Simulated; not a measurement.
Question: The protactinium ion Pa6+, 85 electrons, occupied as [Hg] 6p5. Calculated with a radial shooting solver on a logarithmic mesh with Libxc functionals: Dirac Kohn-Sham, relativistic LDA (MacDonald-Vosko exchange, VWN5 correlation), spin-unpolarised, spherical densities, finite nucleus; open shells fill j = l - 1/2 first; Fermi nuclear charge, rms radius 5.6995 fm. Some entries of the table are withheld. Estimate them.

| orbital | occ. | eigenvalue (hartree) | <r> (bohr) | r(max) (bohr) |
|---|---|---|---|---|
| 1s1/2 | 2 | -4109.436 | 0.01395 | 0.008341 |
| 2s1/2 | 2 | -767.2516 | 0.05778 | (1) |
| 2p1/2 | 2 | -740.6917 | 0.04684 | 0.03551 |
| 2p3/2 | 4 | -609.5535 | 0.05687 | 0.04427 |
| 3s1/2 | 2 | -195.0513 | 0.1503 | 0.1399 |
| 3p1/2 | 2 | -182.7819 | 0.1411 | (2) |
| 3p3/2 | 4 | -152.6177 | 0.1592 | (3) |
| 3d3/2 | 4 | -132.8014 | 0.1373 | 0.1129 |
| 3d5/2 | 6 | -126.6030 | 0.1426 | 0.1176 |
| 4s1/2 | 2 | -51.24488 | 0.3269 | 0.3113 |
| 4p1/2 | 2 | -45.69624 | 0.3252 | (4) |
| 4p3/2 | 4 | -37.85860 | 0.3614 | (5) |
| 4d3/2 | 4 | -28.89984 | 0.3584 | 0.3288 |
| 4d5/2 | 6 | -27.44437 | 0.3693 | 0.3387 |
| 4f5/2 | 6 | -15.62567 | 0.3595 | 0.2883 |
| 4f7/2 | 8 | -15.24844 | 0.3650 | 0.2927 |
| 5s1/2 | 2 | -13.30275 | 0.6831 | 0.6485 |
| 5p1/2 | 2 | -11.15113 | 0.7108 | 0.6675 |
| 5p3/2 | 4 | -9.29922 | 0.7884 | 0.7388 |
| 5d3/2 | 4 | (6) | 0.8814 | (7) |
| 5d5/2 | 6 | (8) | 0.9082 | (9) |
| 6s1/2 | 2 | -4.00469 | 1.441 | 1.355 |
| 6p1/2 | 2 | -3.32458 | 1.566 | 1.459 |
| 6p3/2 | 3 | -2.94060 | 1.726 | 1.616 |

Answer: 
(1) 2s1/2 r(max) (bohr): 0.04963
(2) 3p1/2 r(max) (bohr): 0.1295
(3) 3p3/2 r(max) (bohr): 0.1469
(4) 4p1/2 r(max) (bohr): 0.3071
(5) 4p3/2 r(max) (bohr): 0.3412
(6) 5d3/2 eigenvalue (hartree): -6.11488
(7) 5d3/2 r(max) (bohr): 0.8000
(8) 5d5/2 eigenvalue (hartree): -5.83519
(9) 5d5/2 r(max) (bohr): 0.8235

Cost: the run behind this needed 0.15 s on one thread (processor not recorded).
